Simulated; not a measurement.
Reactions of C2H5FN2 (`N=C(F)CN`).

Program: an electronic-structure code. Geometries: PBE0-D4/def2-TZVP. ΔE: electronic, gas phase. CBS: MP2 limit from def2 TZ/QZ plus the TZ coupled-cluster correction, frozen cores. This one scheme is used for every species. DFT in def2-TZVPP. Triplets are unrestricted, without spin–orbit coupling. def2 core potentials past Kr. For Te outer-core shells are correlated without core-valence functions, which leaves a few kJ/mol of doubt a bond. One conformer a species, not always the lowest.

```csv
reaction,CCSD(T)/CBS(def2) (kJ/mol)
`N=C(F)CN` + H₂ → `CC(=N)F` + NH₃,-90
`N=C(F)CN` → `[CH2]` (triplet) + `N=C(N)F`,397
`N=C(F)CN` + H₂O → `N=C(O)CN` + H–F,?
`N=C(F)CN` + `N[SiH2]S` → `N=C(F)S[SiH2]N` + CH₃NH₂,37
`N=C(F)CN` + H₂Te → `NC[TeH]` + `N=CF`,34
`N=C(F)CN` + `N[SiH3]` → `NCN[SiH3]` + `N=CF`,?
`N=C(F)CN` → `N/C=C(\N)F`,38
`N=C(F)CN` → `FC1NCN1`,?
`N=C(F)CN` + H₂O → `N=C(F)CO` + NH₃,24
`N=C(F)CN` + H₂ → `N=CCN` + H–F,-50
```

Question: Fill in the missing values. (Estimate.)

Answer: Computed: `N=C(F)CN` + H₂O → `N=C(O)CN` + H–F: -17.0 kJ/mol; `N=C(F)CN` + `N[SiH3]` → `NCN[SiH3]` + `N=CF`: +54.5 kJ/mol; `N=C(F)CN` → `FC1NCN1`: +86.1 kJ/mol.

Largest T1 diagnostic: 0.013, for `N=CF`.

Wall times of runs on species here (2 to 12 atoms): PBE0-D4/def2-TZVPP single point (21 runs), 0.05 to 5.5 s each; PBE0-D4/def2-TZVP vibrational analysis (18 runs), 0.15 s to 6.3 min each. They ran on 2 to 4 threads of various AMD EPYC, Arm Neoverse and Intel Xeon processors (where recorded). Some hosts were shared, so the times are rough. The program was a development build.
